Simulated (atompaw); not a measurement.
# Cutoff test, Tm (Z = 69), PAW (atompaw)

atompaw 4.2.0.5 input, output lines left out:

```
Tm 69
GGA-PBE scalarrelativistic loggrid 2001 logderivrange -6 5 276
6 6 5 4 0 0
6 1 0
5 2 1
4 3 12
0 0 0
c
c
c
c
v
v
c
c
c
v
v
c
c
v
v
3
3.00 2.35 2.95 2.95
n
n
y
4.6
n
y
-0.3
n
bloechl besselshape
4 -0.5 troulliermartins
```

The pseudo-atom Hamiltonian at the reference potential is diagonalised in spherical Bessel functions j_l(qr) that vanish at 20 bohr, with q² up to the cutoff. All-electron valence levels (Ry): 5s -4.2381, 6s -0.3302, 5p -2.2334, 6p -0.0982, 5d -0.1450, 4f -0.7031.

Question: How do the lowest levels (Ry) of each channel move with the cutoff, and are there ghosts?

Answer:

```csv
cutoff (Ry),s #1,s #2,p #1,p #2,p #3,d #1,d #2,f #1,f #2,Σ f·Δε (mRy)
8,-4.2099,-0.3190,-2.1358,-0.0812,0.0495,-0.1119,0.0531,-0.6105,0.0975,1808.7
10,-4.2313,-0.3268,-2.1939,-0.0888,0.0470,-0.1309,0.0515,-0.6537,0.0974,864.8
12,-4.2370,-0.3295,-2.2206,-0.0940,0.0454,-0.1402,0.0507,-0.6755,0.0974,416.1
15,-4.2379,-0.3300,-2.2321,-0.0974,0.0443,-0.1438,0.0504,-0.6910,0.0974,155.4
18,-4.2380,-0.3300,-2.2333,-0.0980,0.0441,-0.1449,0.0503,-0.6962,0.0974,84.8
21,-4.2380,-0.3301,-2.2334,-0.0982,0.0441,-0.1450,0.0503,-0.6994,0.0974,45.1
25,-4.2380,-0.3301,-2.2334,-0.0982,0.0441,-0.1450,0.0503,-0.7019,0.0973,14.3
30,-4.2381,-0.3302,-2.2334,-0.0982,0.0441,-0.1450,0.0503,-0.7028,0.0973,3.3
35,-4.2381,-0.3302,-2.2334,-0.0982,0.0441,-0.1450,0.0503,-0.7030,0.0973,0.6
40,-4.2381,-0.3302,-2.2334,-0.0982,0.0441,-0.1450,0.0503,-0.7031,0.0973,0.2
45,-4.2381,-0.3302,-2.2334,-0.0982,0.0441,-0.1450,0.0503,-0.7031,0.0973,0.0
400,-4.2381,-0.3302,-2.2334,-0.0982,0.0441,-0.1450,0.0503,-0.7031,0.0973,0.0
```

Result: no extra level below or beside the all-electron valence levels (s, p, d, f tested); 10 mRy is reached at 30 Ry and 1 mRy at 35 Ry.

Cost: the atompaw run behind this took 55 s of wall time on one thread (processor not recorded).
